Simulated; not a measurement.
Es3+, 96 electrons, occupied as [Rn] 5f10. Method: Dirac Kohn-Sham, BLYP, spin-unpolarised, spherical densities, finite nucleus; open shells are shared between the two j in proportion to 2j + 1; Fermi nuclear charge, rms radius 5.85 fm (estimated from 0.836 A^(1/3) + 0.57 fm); computed with a radial shooting solver on a logarithmic mesh with Libxc functionals.

X-ray form factor f0, the Fourier transform of the density (f0(0) = 96):

| sin(theta)/lambda (1/angstrom) | f0 (electrons) |
|---|---|
| 0.05 | 95.113 |
| 0.1 | 92.601 |
| 0.15 | 88.857 |
| 0.2 | 84.382 |
| 0.25 | 79.640 |
| 0.3 | 74.979 |
| 0.4 | 66.601 |
| 0.5 | 59.726 |
| 0.6 | 54.096 |
| 0.8 | 45.352 |
| 1 | 38.819 |
| 1.25 | 32.559 |
| 1.5 | 27.534 |
| 2 | 20.037 |

Timing: the run behind this took 0.29 s of wall time on one thread of Arm Neoverse N1. The host was shared with other jobs.
